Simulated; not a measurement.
At III, configuration [Hg] 6p3.

Calculated with a radial shooting solver on a logarithmic mesh with Libxc functionals: scalar-relativistic Kohn-Sham, PBE, spin-unpolarised, spherical densities, point nucleus.

Energy parts (hartree):
part                       energy
total                 -22866.8535
kinetic                26143.2193
electron-nucleus      -57259.0174
Hartree                 8659.4782
exchange-correlation    -410.5337

Orbitals (lengths in bohr, moments of r in powers of bohr; r(max) is where P^2 peaks; r(90%) holds 90 % of the orbital's charge):
| orbital | occ. | eigenvalue (hartree) | <r^2> | r(90%) | <r> | r(max) |
|---|---|---|---|---|---|---|
| 1s | 2 | -3526.621 | 0.0003248 | 0.0281 | 0.01528 | 0.009291 |
| 2s | 2 | -639.9094 | 0.004905 | 0.100 | 0.06428 | 0.05429 |
| 2p | 6 | -544.1391 | 0.004237 | 0.0961 | 0.05883 | 0.04556 |
| 3s | 2 | -156.6654 | 0.03148 | 0.243 | 0.1659 | 0.1532 |
| 3p | 6 | -129.5055 | 0.03294 | 0.252 | 0.1685 | 0.1542 |
| 3d | 10 | -103.1277 | 0.02731 | 0.237 | 0.1528 | 0.1257 |
| 4s | 2 | -37.44053 | 0.1488 | 0.520 | 0.3632 | 0.3433 |
| 4p | 6 | -28.54929 | 0.1713 | 0.562 | 0.3884 | 0.3636 |
| 4d | 10 | -18.66617 | 0.1903 | 0.603 | 0.4064 | 0.3684 |
| 4f | 14 | -7.85448 | 0.2071 | 0.657 | 0.4177 | 0.3275 |
| 5s | 2 | -7.55881 | 0.6954 | 1.12 | 0.7884 | 0.7359 |
| 5p | 6 | -4.99671 | 0.9003 | 1.28 | 0.8947 | 0.8196 |
| 5d | 10 | -2.15546 | 1.431 | 1.66 | 1.118 | 0.9643 |
| 6s | 2 | -1.36853 | 3.973 | 2.70 | 1.884 | 1.691 |
| 6p | 3 | -0.84792 | 6.236 | 3.41 | 2.355 | 2.071 |

The highest occupied level is 6p at -23.073 eV. Summed over all electrons, <r^2> = 54.46 bohr^2, which gives a Langevin (diamagnetic) susceptibility term of -43.1 x 10^-6 cm^3/mol.

Timing: the run behind this took 0.17 s of wall time on one thread (processor not recorded).
